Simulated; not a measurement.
All-electron atom: the magnesium ion Mg3+ in [He] 2s2 2p5 (the NIST ground configuration).

Calculated with a radial shooting solver on a logarithmic mesh with Libxc functionals: Dirac Kohn-Sham, RPBE, spin-unpolarised, spherical densities, point nucleus; open shells are shared between the two j in proportion to 2j + 1.

Energy parts (Ry):
part                      energy
total                 -393.12907
kinetic                393.84116
electron-nucleus      -910.35817
Hartree                153.61880
exchange-correlation   -30.23085

Orbitals (lengths in bohr, moments of r in powers of bohr; <r^-3> diverges for s and p1/2; r(90%) holds 90 % of the orbital's charge):
\begin{tabular}{lrrrrr}
orbital & occ. & eigenvalue (Ry) & r(90%) & <r^-3> & small-component weight \\ \hline
1s1/2 & 2 & -96.84579 & 0.233 & - & 1.79e-03 \\
2s1/2 & 2 & -9.49269 & 1.06 & - & 2.48e-04 \\
2p1/2 & 1.66667 & -7.08267 & 1.08 & - & 2.29e-04 \\
2p3/2 & 3.33333 & -7.05896 & 1.08 & 28.24 & 2.28e-04 \\
\end{tabular}

The highest occupied level is 2p3/2 at -96.042 eV. Summed over all electrons, <r^2> = 3.715 bohr^2, which gives a Langevin (diamagnetic) susceptibility term of -2.94 x 10^-6 cm^3/mol. For comparison, the ionisation energy in NIST's Atomic Spectra Database is 109.27 eV (semi-empirical). In exact Kohn-Sham theory the highest level is minus the ionisation energy, but local and semilocal functionals leave it too shallow, through self-interaction and a potential that decays too fast; potentials with the right tail come closer. The density falls to 0.001 e/bohr^3 at r = 2.04 bohr.

Run on one thread of a shared host, so times are rough (Arm Neoverse V2): 0.04 s of CPU time, 0.04 s wall, 14 iterations on 2476 mesh points.

Beside tabulated values, note that spin-unpolarised runs miss the spin-polarisation part of the exchange energy of open shells.
